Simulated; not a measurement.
Lr LVII, 47 electrons, occupied as [Kr] 4d10 4f1. Method: non-relativistic Kohn-Sham, TPSS, spin-polarised, spherical densities, point nucleus; open shells are filled with parallel spins first (spin-orbit coupling, left out, can overturn this in heavy ions); meta-GGA in the generalised Kohn-Sham scheme; relativity is left out, which matters for an element this heavy; computed with a radial shooting solver on a logarithmic mesh with Libxc functionals.

Unscreened Slater integrals over Kohn-Sham orbitals (eV). They are taken over the spin-up orbitals.

| integral | value |
|---|---|
| F0(4f,4f) | 98.921 |
| F2(4f,4f) | 53.692 |
| F4(4f,4f) | 35.389 |
| F6(4f,4f) | 26.013 |
| F0(4f,4d) | 92.132 |
| F2(4f,4d) | 45.594 |
| F4(4f,4d) | 29.448 |
| G1(4f,4d) | 43.578 |
| G3(4f,4d) | 31.007 |
| G5(4f,4d) | 23.075 |
| F0(4f,4p) | 89.588 |
| F2(4f,4p) | 43.971 |
| G2(4f,4p) | 30.927 |
| G4(4f,4p) | 23.549 |
| F0(4f,4s) | 88.730 |
| G3(4f,4s) | 25.592 |
| F0(4d,4d) | 88.287 |
| F2(4d,4d) | 45.101 |
| F4(4d,4d) | 30.785 |
| F0(4d,4p) | 86.081 |
| F2(4d,4p) | 43.963 |
| G1(4d,4p) | 52.705 |
| G3(4d,4p) | 34.286 |
| F0(4d,4s) | 85.287 |
| G2(4d,4s) | 39.824 |
| F0(4p,4p) | 84.375 |
| F2(4p,4p) | 44.044 |
| F0(4p,4s) | 83.651 |
| G1(4p,4s) | 56.088 |
| F0(4s,4s) | 83.013 |

Derived for the open shells (J is the average intra-shell exchange parameter used in DFT+U). 4f: F4/F2 = 0.659, F6/F2 = 0.484, J = (286 F2 + 195 F4 + 250 F6)/6435 = 4.469 eV.

The calculation behind this took 0.17 s on one thread (processor not recorded).
